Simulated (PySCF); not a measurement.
3,4-difluoro-2H-oxete (C3H2F2O), SMILES C1(=C(CO1)F)F. Atoms are numbered in the order given.

```xyz
8

F      0.9912     1.7423     0.0000
C      0.1575     0.7155     0.0000
C      0.2150    -0.6213     0.0000
F      1.0814    -1.5938     0.0000
O     -1.1311    -0.8875     0.0000
C     -1.3452     0.5744     0.0000
H     -1.8841     0.8760     0.9101
H     -1.8841     0.8760    -0.9101
```

Coordinates come from a B3LYP-D3(BJ)/def2-SVP optimisation.

Calculation: M06-2X/def2-TZVP in PySCF.

Gas-phase values at a fixed geometry.

Computed frontier levels, gap, dipole moment and polarisability:
* **highest occupied level**: -8.11 eV
* **lowest empty level**: 1.89 eV
* **orbital gap**: 10.01 eV
* **dipole moment**: 1.74 D
* **quadrupole, principal values (traceless, Buckingham form, about the centre of nuclear charge)**: -7.11, 1.73, 5.38 D·Å
* **mean static polarisability**: 36.4 bohr³ (5.40 Å³)
* **polarisability, principal values**: 27.7, 37.4, 44.1 bohr³
